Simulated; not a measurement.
Input:

Input:
```yaml
crystal:
  periodic: [false, false, false]
  atoms:
    - {symbol: N, position_ang: [-1.05680351, 0.25284490, -0.05704666]}
    - {symbol: C, position_ang: [0.37648253, 0.45507724, -0.05035200]}
    - {symbol: O, position_ang: [1.00952981, -0.60916002, 0.00889062]}
    - {symbol: H, position_ang: [-1.36052142, -0.66151563, 0.30999442]}
    - {symbol: H, position_ang: [-1.57698767, 1.03441814, 0.32031923]}
basis:
  gaussian:
    orbitals: aug-cc-pVDZ
total_charge: -1
magnetization: {spin_polarized: false}
correlation: {method: ccsd_t, electrons: outside_noble_gas}
output: {forces: true}
```

**Question.** What final total energy does it print?

**Answer.** -168.88118 Eh (CCSD(T)/aug-cc-pVDZ). The basis has 87 functions.
